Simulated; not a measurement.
## Nudged elastic band run: BrH₂NSi

Input file:

```yaml
crystal:
  periodic: [false, false, false]
  atoms:
    - { symbol: "N", position_ang: [-0.475386, 0.247256, -0.414458] }
    - { symbol: Si, position_ang: [-0.216299, -1.093712, 0.619124] }
    - { symbol: Br, position_ang: [1.914351, -0.585216, 1.272756] }
    - { symbol: H, position_ang: [0.185045, 0.995011, -0.612703] }
    - { symbol: H, position_ang: [-1.357812, 0.36306, -0.906119] }
basis:
  gaussian: { orbitals: def2-SVP }
hamiltonian:
  xc: pbe0
neb:
  order_check: false
  images: 7
  f_tol: 0.05
  max_iterations: 60
  final_atoms:
    - { symbol: "N", position_ang: [-0.47532982, 0.2473817, -0.41422432] }
    - { symbol: Si, position_ang: [-0.21591129, -1.09424153, 0.61862049] }
    - { symbol: Br, position_ang: [1.91418522, -0.58470847, 1.27315089] }
    - { symbol: H, position_ang: [-1.35726635, 0.36225859, -0.90644677] }
    - { symbol: H, position_ang: [0.18422124, 0.99570871, -0.61250028] }
  initial_path:
    images:
      - { positions_ang: [[-0.475386, 0.247256, -0.414458], [-0.216299, -1.093712, 0.619124], [1.914351, -0.585216, 1.272756], [0.185045, 0.995011, -0.612703], [-1.357812, 0.36306, -0.906119]] }
      - { positions_ang: [[-0.47688893, 0.26733376, -0.41005917], [-0.22408733, -0.94861588, 0.71635178], [1.90035557, -0.70709212, 1.17742434], [0.04985992, 1.09535297, -0.53862321], [-1.19934023, 0.21942026, -0.98649374]] }
      - { positions_ang: [[-0.47839186, 0.28741152, -0.40566035], [-0.23187565, -0.80351976, 0.81357956], [1.88636014, -0.82896823, 1.08209268], [-0.08532516, 1.19569495, -0.46454341], [-1.04086846, 0.07578052, -1.06686849]] }
      - { positions_ang: [[-0.47989479, 0.30748927, -0.40126152], [-0.23966398, -0.65842363, 0.91080734], [1.87236471, -0.95084435, 0.98676102], [-0.22051024, 1.29603692, -0.39046362], [-0.88239669, -0.06785921, -1.14724323]] }
      - { positions_ang: [[-0.48139773, 0.32756703, -0.39686269], [-0.24745231, -0.51332751, 1.00803512], [1.85836928, -1.07272046, 0.89142937], [-0.35569532, 1.39637889, -0.31638382], [-0.72392492, -0.21149895, -1.22761797]] }
      - { positions_ang: [[-0.47988075, 0.3075207, -0.4012031], [-0.23956705, -0.65855602, 0.91068146], [1.87232326, -0.95071746, 0.98685975], [-0.60608808, 1.13784882, -0.46389956], [-0.49688838, 0.09030296, -1.07383855]] }
      - { positions_ang: [[-0.47836377, 0.28747437, -0.40554351], [-0.2316818, -0.80378452, 0.81332781], [1.88627725, -0.82871447, 1.08229013], [-0.85648084, 0.87931874, -0.6114153], [-0.26985184, 0.39210488, -0.92005913]] }
      - { positions_ang: [[-0.4768468, 0.26742804, -0.40988391], [-0.22379654, -0.94901302, 0.71597415], [1.90023123, -0.70671147, 1.17772051], [-1.10687359, 0.62078867, -0.75893104], [-0.0428153, 0.69390679, -0.76627971]] }
      - { positions_ang: [[-0.47532982, 0.2473817, -0.41422432], [-0.21591129, -1.09424153, 0.61862049], [1.91418522, -0.58470847, 1.27315089], [-1.35726635, 0.36225859, -0.90644677], [0.18422124, 0.99570871, -0.61250028]] }
```

Command:

```bash
$ dft run input.yaml --threads 1 --pin off --max-ram 2048MiB --backend cpu --events-out ev --progress --plain --runs-dir out
```

Output, in part (warnings, iteration lines, the closing report on the highest movable image, with atoms numbered from 0):

```
NEB end point (image 0): max|allowed force component| = 1.244e-2 eV/Å (the criterion of neb.relax_end_points is 1.000e-2)
NEB end point (image 8): max|allowed force component| = 2.782e-3 eV/Å (the criterion of neb.relax_end_points is 1.000e-2)
NEB iter   1: max|band force component| = 1.041e2 eV/Å  barrier→ = 20.4304 eV  barrier← = 20.4304 eV  Δτ_max = 0.2000 Å  (224 SCF iters)
NEB iter   2: max|band force component| = 1.811e1 eV/Å  barrier→ = 4.3324 eV  barrier← = 4.3324 eV  Δτ_max = 0.2000 Å  (203 SCF iters)
NEB iter   3: max|band force component| = 1.107e1 eV/Å  barrier→ = 2.5984 eV  barrier← = 2.5984 eV  Δτ_max = 0.1970 Å  (198 SCF iters)
NEB iter   4: max|band force component| = 4.405e0 eV/Å  barrier→ = 1.0983 eV  barrier← = 1.0983 eV  Δτ_max = 0.1577 Å  (197 SCF iters)
NEB iter   5: max|band force component| = 1.972e0 eV/Å  barrier→ = 0.8432 eV  barrier← = 0.8432 eV  Δτ_max = 0.1510 Å  (190 SCF iters)
NEB iter   6: max|band force component| = 1.803e0 eV/Å  barrier→ = 0.8237 eV  barrier← = 0.8237 eV  Δτ_max = 0.0516 Å  (178 SCF iters)
NEB iter   7: max|band force component| = 1.464e0 eV/Å  barrier→ = 0.7939 eV  barrier← = 0.7939 eV  Δτ_max = 0.0396 Å  (174 SCF iters)
NEB iter   8: max|band force component| = 7.342e-1 eV/Å  barrier→ = 0.7927 eV  barrier← = 0.7927 eV  Δτ_max = 0.0494 Å  (173 SCF iters)
NEB iter   9: max|band force component| = 2.255e-1 eV/Å  barrier→ = 0.7918 eV  barrier← = 0.7918 eV  CI = image 4  Δτ_max = 0.0255 Å  (163 SCF iters)
NEB iter  10: max|band force component| = 2.565e-1 eV/Å  barrier→ = 0.7914 eV  barrier← = 0.7914 eV  CI = image 4  Δτ_max = 0.0127 Å  (163 SCF iters)
NEB iter  11: max|band force component| = 1.738e-1 eV/Å  barrier→ = 0.7913 eV  barrier← = 0.7913 eV  CI = image 4  Δτ_max = 0.0127 Å  (153 SCF iters)
NEB iter  12: max|band force component| = 3.952e-2 eV/Å  barrier→ = 0.7913 eV  barrier← = 0.7913 eV  CI = image 4  Δτ_max = 0.0000 Å  (329 SCF iters)
Total energy: -79421.77755620 eV, -2918.6964911760 hartree
Atom 0 at    -0.688630     0.368271    -0.330656 Å, force     0.000859     0.015954     0.001385 eV/Å
Atom 1 at    -0.297465    -0.548481     1.102965 Å, force     0.000326    -0.006586     0.000009 eV/Å
Atom 2 at     1.941152    -1.070254     0.865270 Å, force    -0.000567    -0.000996    -0.000724 eV/Å
Atom 3 at    -0.248720     1.282499    -0.444904 Å, force    -0.004729    -0.000739    -0.003619 eV/Å
Atom 4 at    -0.656438    -0.105637    -1.234075 Å, force     0.004111    -0.007633     0.002949 eV/Å
Dipole moment:    -0.204091     0.240992    -0.323176 e Å
```

The run converged. A vibrational analysis at the climbing image gives one clearly imaginary mode, 526i cm⁻¹: a first-order saddle point.

Final band (atoms are numbered from 1 in the order of the input):

```
image  path coordinate (Å)  energy (kJ/mol)  height of N1 over the plane of its neighbours (Å)
    0                 0.00              0.0                                               0.00
    1                 0.38             10.4                                               0.07
    2                 0.75             36.5                                               0.16
    3                 1.13             64.2                                               0.24
    4                 1.50             76.3                                               0.28
    5                 1.88             64.2                                               0.24
    6                 2.25             36.6                                               0.16
    7                 2.63             10.5                                               0.07
    8                 3.00              0.0                                               0.00
```

Run time: 3.2 min on 1 thread of Arm Neoverse V1, on a shared host, peak memory 0.15 GiB.
